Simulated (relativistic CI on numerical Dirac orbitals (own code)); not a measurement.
## Energy levels of Lv LXXI

These numbers are calculated, not measured: Dirac-Coulomb-Breit CI, separate exchange-only KLI orbitals for each configuration, QED by a radiative potential, unscaled Slater integrals (own radial code, finite nucleus).

Configuration list (outside the closed core [Ar] 3d10): 4s²4p⁶4d¹⁰, 4s²4p⁶4d⁹4f, 4s²4p⁵4d¹⁰4f, 4s²4p⁶4d⁹5s, 4s4p⁶4d¹⁰4f, 4s²4p⁶4d⁹5p, 4s²4p⁶4d⁹5d, 4s²4p⁵4d¹⁰5s, 4p⁶4d¹⁰4f², 4p⁶4d⁹4f³, 4p⁵4d¹⁰4f³, 4p⁶4d⁹4f²5s, 4p⁶4d⁹4f²5p, 4p⁶4d⁹4f²5d. Double excitations out of closed p, d and f shells are left out; levels of such configurations are missing from the list, as are those of other unlisted configurations, and high levels can miss mixing partners. These lack a partner that the ground configuration has and come out too high: 4s²4p⁵4d¹⁰5s.

```
No.  Configuration  Term  J   E (eV)    %  Next component (%)  Lifetime (s)
  1     4s²4p⁶4d¹⁰    ¹S  0     0.00  100                                  
  2    4s²4p⁶4d⁹4f   ³P°  0   395.79  100                                  
  3    4s²4p⁶4d⁹4f   ³P°  1   403.40   64              35 ³D°      6.91e-11
  4    4s²4p⁶4d⁹4f   ³H°  5   408.65   53              42 ¹H°              
  5    4s²4p⁶4d⁹4f   ³D°  2   411.03   52              29 ³F°      2.40e-04
  6    4s²4p⁶4d⁹4f   ³F°  3   416.13   54              19 ³G°      1.18e-03
  7    4s²4p⁶4d⁹4f   ³G°  4   417.05   51              27 ¹G°      6.49e-04
  8    4s²4p⁶4d⁹4f   ³H°  6   461.83  100                          1.08e-06
  9    4s²4p⁶4d⁹4f   ¹D°  2   464.25   51              32 ³P°      4.95e-07
 10    4s²4p⁶4d⁹4f   ³F°  4   471.89   66              31 ¹G°      9.20e-07
 11    4s²4p⁶4d⁹4f   ³G°  5   475.11   82              17 ¹H°      8.13e-07
 12    4s²4p⁶4d⁹4f   ³D°  3   476.38   48              43 ¹F°      6.58e-07
 13    4s²4p⁶4d⁹4f   ³D°  1   498.71   45              28 ³P°      3.74e-13
 14    4s²4p⁶4d⁹4f   ³H°  4   585.14   83              15 ¹G°      2.20e-08
 15    4s²4p⁶4d⁹4f   ³F°  2   589.80   53              37 ¹D°      2.16e-08
 16    4s²4p⁶4d⁹4f   ³G°  3   599.49   69              27 ¹F°      2.07e-08
 17    4s²4p⁶4d⁹4f   ³P°  2   638.96   49              39 ³D°      2.21e-08
 18    4s²4p⁶4d⁹4f   ¹P°  1   640.09   74              19 ³D°      6.40e-14
 19    4s²4p⁶4d⁹4f   ³H°  5   644.93   46              41 ¹H°      2.02e-08
 20    4s²4p⁶4d⁹4f   ³F°  3   650.80   42              36 ³D°      2.05e-08
 21    4s²4p⁶4d⁹4f   ³G°  4   652.84   47              27 ¹G°      2.06e-08
 22   4s²4p⁵4d¹⁰4f    ³D  1   965.11  100                          1.63e-13
 23   4s²4p⁵4d¹⁰4f    ³G  4   973.58   54               42 ¹G      1.60e-13
 24   4s²4p⁵4d¹⁰4f    ³D  2   975.77   51               45 ³F      1.60e-13
 25   4s²4p⁵4d¹⁰4f    ³F  3   979.93   51               23 ³G      1.59e-13
 26   4s²4p⁵4d¹⁰4f    ³G  5  1026.45  100                          1.61e-13
 27   4s²4p⁵4d¹⁰4f    ¹F  3  1032.91   44               41 ³D      1.61e-13
 28   4s²4p⁵4d¹⁰4f    ³F  4  1039.00   71               24 ¹G      1.58e-13
 29   4s²4p⁵4d¹⁰4f    ¹D  2  1040.11   62               27 ³D      1.68e-13
 30    4s²4p⁶4d⁹5s    ³D  3  1313.62  100                          3.12e-08
 31    4s²4p⁶4d⁹5s    ¹D  2  1316.34   59               41 ³D      8.29e-11
 32    4s²4p⁶4d⁹5p   ³P°  2  1433.36   49              35 ³D°      1.32e-11
 33    4s²4p⁶4d⁹5p   ³F°  3  1435.03   45              33 ¹F°      1.24e-11
 34    4s²4p⁶4d⁹5s    ³D  1  1493.30  100                          3.16e-09
 35    4s²4p⁶4d⁹5s    ³D  2  1494.87   59               41 ¹D      8.50e-11
 36    4s²4p⁶4d⁹5p   ³F°  2  1613.22   75              19 ¹D°      1.26e-11
 37    4s²4p⁶4d⁹5p   ³D°  1  1617.74   50              33 ¹P°      3.42e-14
 38   4s²4p⁵4d¹⁰5s   ³P°  2  1870.60   81   9 4s²4p⁶4d⁹5p ¹D°      3.33e-13
 39   4s²4p⁵4d¹⁰5s   ¹P°  1  1872.17   49              25 ³P°      1.22e-14
 40    4s²4p⁶4d⁹5p   ³F°  4  1891.80  100                          1.17e-13
 41    4s²4p⁶4d⁹5p   ³D°  3  1897.50   71              27 ¹F°      1.15e-13
 42    4s²4p⁶4d⁹5p   ¹D°  2  1899.61   38              34 ³P°      7.89e-14
 43    4s²4p⁶4d⁹5p   ¹P°  1  1903.01   45              22 ³P°      6.38e-14
 44   4s²4p⁵4d¹⁰4f    ³G  3  2051.93   73               19 ¹F      1.07e-14
 45   4s²4p⁵4d¹⁰4f    ³F  2  2064.98   44               34 ¹D      1.08e-14
```

Energies count from the lowest computed level; ° marks odd parity; lifetimes are radiative, by E1, M1, E2, M2, E3 decay to levels of this space only; some are left blank where a channel outside the calculation adds to the decay or the decay crosses a small, uncertain gap.

The mean weight of the leading LS term, summed over parents, in these 45 levels is 64 %, and that of the leading jj configuration (from the same eigenvectors) 97 %, so jj coupling describes them better and the LS labels are nominal.

At this charge energies of transitions that change n are usually good to better than 1 %, and those within a shell (Δn = 0) to a few per cent.

LS names give the leading component of a level, which can be under half, so a name can repeat, a term be missing and a line seem to break the LS rules.

Run time: the calculation behind this took 3.2 s (wall time) on one thread of Arm Neoverse N1. The host was shared, so the time is rough.
